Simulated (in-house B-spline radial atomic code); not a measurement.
Spin-orbit splittings of orbital energies (j = l + 1/2 less j = l - 1/2) and ratios of mean radii (lower j over upper j) along the 81-electron series, configuration [Xe] 4f14 5d10 6s2 6p1. Computed with an all-electron radial atomic-structure program (B-spline basis): Dirac-Hartree-Fock, average of the configuration, finite nuclei.

| ion | Z | splitting of 4d (eV) | radius ratio of 4d | splitting of 5p (eV) | radius ratio of 5p | splitting of 5d (eV) | radius ratio of 5d |
| --- | --- | --- | --- | --- | --- | --- | --- |
| Tl | 81 | 21.689 | 0.97549 | 20.893 | 0.9146 | 2.4034 | 0.96037 |
| Pb+ | 82 | 23.211 | 0.97507 | 23.026 | 0.91441 | 2.7856 | 0.96391 |
| Bi2+ | 83 | 24.819 | 0.97464 | 25.355 | 0.91419 | 3.2079 | 0.96629 |
| Po3+ | 84 | 26.514 | 0.97421 | 27.888 | 0.91389 | 3.6688 | 0.96794 |
| At4+ | 85 | 28.302 | 0.97376 | 30.632 | 0.91349 | 4.1677 | 0.96911 |
| Rn5+ | 86 | 30.185 | 0.97331 | 33.593 | 0.91297 | 4.7051 | 0.96996 |

Problem. With what power of Z does the column «splitting of 5d (eV)» change over this range?

Solution. A fit of the logarithm of its size against log Z from Z = 81 to 86 has slope 11.22. An unscreened hydrogenic electron would give 4 at low Z; screening and relativity both raise the apparent power.

Cost: 6 timed runs behind this took 1.7 to 2.2 s of wall time each (median 1.9 s), on one thread (processor not recorded).
